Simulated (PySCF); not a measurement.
Run record: excited-state job, `[C@H]1(Br)[C@H]2C[C@H](C2)C1`.

Method: TDDFT B3LYP/def2-SVPD, vertical, gas phase, core orbitals frozen in the response (PySCF 2.14.0, density-fitted response routines). Geometry: GFN2-xTB. A driver script takes a list of jobs; this job's settings line and coordinates (Å) are shown.

Input:
```
{"job": {"kind": "uv", "xc": "B3LYP", "basis": "def2-SVPD", "nstates": 8, "ntriplets": 3}, "charge": 0, "multiplicity": 1}
Br     0.887937    -2.731686    -0.540990
C      0.742440    -0.785331    -0.738506
C      1.260313    -0.007880     0.487439
C     -0.024787     0.745491     0.839012
C     -0.506338     1.200121    -0.548654
C     -0.705528    -0.311913    -0.753093
C     -1.075987    -0.371176     0.736885
H      1.278747    -0.557265    -1.659391
H      2.082238     0.660047     0.228354
H      1.588080    -0.663261     1.293612
H      0.017555     1.423981     1.685645
H      0.209960     1.707645    -1.193001
H     -1.443082     1.749920    -0.522843
H     -1.349286    -0.716903    -1.528830
H     -0.881781    -1.302402     1.265927
H     -2.088080    -0.030444     0.937023
```

Output:
```
coarse grid: 60664 points
cycle   1  E = -2807.6993906778  dE = -1.350e-01  |g| = 3.782e-01  |ddm| = 8.064e+00
cycle   2  E = -2807.6810034091  dE =  1.839e-02  |g| = 4.701e-01  |ddm| = 1.912e+00
cycle   3  E = -2807.7366988378  dE = -5.570e-02  |g| = 6.061e-02  |ddm| = 1.217e+00
cycle   4  E = -2807.7374206461  dE = -7.218e-04  |g| = 2.462e-02  |ddm| = 3.535e-01
cycle   5  E = -2807.7375547298  dE = -1.341e-04  |g| = 1.045e-02  |ddm| = 6.903e-02
cycle   6  E = -2807.7375783394  dE = -2.361e-05  |g| = 2.396e-03  |ddm| = 2.413e-02
cycle   7  E = -2807.7375797178  dE = -1.378e-06  |g| = 3.117e-04  |ddm| = 5.910e-03
final grid: 128672 points
cycle   8  E = -2807.7375774373  dE = -1.525e-07  |g| = 4.544e-04  |ddm| = 2.193e-02
cycle   9  E = -2807.7375773532  dE =  8.413e-08  |g| = 7.338e-04  |ddm| = 2.556e-03
cycle  10  E = -2807.7375774921  dE = -1.389e-07  |g| = 6.342e-05  |ddm| = 1.554e-03
cycle  11  E = -2807.7375774930  dE = -9.049e-10  |g| = 1.346e-05  |ddm| = 1.988e-04
converged SCF energy = -2807.7375774930

Static polarisability (au): isotropic 86.634, principal 76.986 79.729 103.186

Singlet excitations
state   eV       nm        f      main configurations
  1   5.9593    208.1   0.00152   H->L 0.98
  2   6.0317    205.6   0.00132   H-1->L 0.97
  3   7.0541    175.8   0.03102   H->L+1 0.93
  4   7.1459    173.5   0.02906   H-1->L+1 0.92
  5   7.4930    165.5   0.01022   H->L+2 0.88
  6   7.5931    163.3   0.01940   H-1->L+2 0.88
  7   7.6201    162.7   0.03617   H->L+3 0.75, H-3->L 0.11
  8   7.6298    162.5   0.00271   H-3->L 0.73, H->L+3 0.12

Triplet excitations (Tamm-Dancoff, eV): 5.3842 5.4599 6.8768
```

The SCF starts on a coarse grid where the log names one; the energy can jump when the final grid takes over, and dE then counts from the start density on the new grid. H and L stand for HOMO and LUMO; the number after each pair is its weight.

Problem. How does the lowest singlet excitation compare with the HOMO–LUMO gap?

Solution. HOMO -7.42 eV and LUMO -0.28 eV give a gap of 7.14 eV; S1 at 5.96 eV lies 1.18 eV below it.

In short: HOMO -7.42 eV, LUMO -0.28 eV; lowest singlet 5.96 eV; lowest triplet 5.38 eV (Tamm–Dancoff); mean polarisability 86.6 au.

 Relativistic effects, spin–orbit coupling among them, are left out although an element past zinc is present.

Problem. How long does this job take on one thread, x86-64 server (shared host)?

Solution. About 61 s.
Labels such as C1 count atoms from 1, the log's own numbers from 0.

Time and hardware: the TDDFT B3LYP/def2-SVPD run behind this (16 atoms in its input) took 61 s (wall time) on one thread (processor not recorded).
